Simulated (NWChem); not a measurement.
```
              SMILES  formula       geometry optimised at
-  -----------------  -------  --------------------------
A               FCBr   CH2BrF  B3LYP/6-31G* (spherical d)
B  [F][Ga]([F])[SeH]  GaHSeF2         PBE-D3(BJ)/def2-SVP
C       [GeH3][GeH3]    Ge2H6  B3LYP/6-31G* (spherical d)
D                 CB     CH5B  B3LYP/6-31G* (spherical d)
```

Question: Rank by dipole moment, lowest first, as NWChem gives it at BHandHLYP/6-31G*. Flexible species stand in one conformer each, which need not be the lowest.

Answer: C (0.00 D), D (0.61 D), A (2.02 D), B (2.47 D)
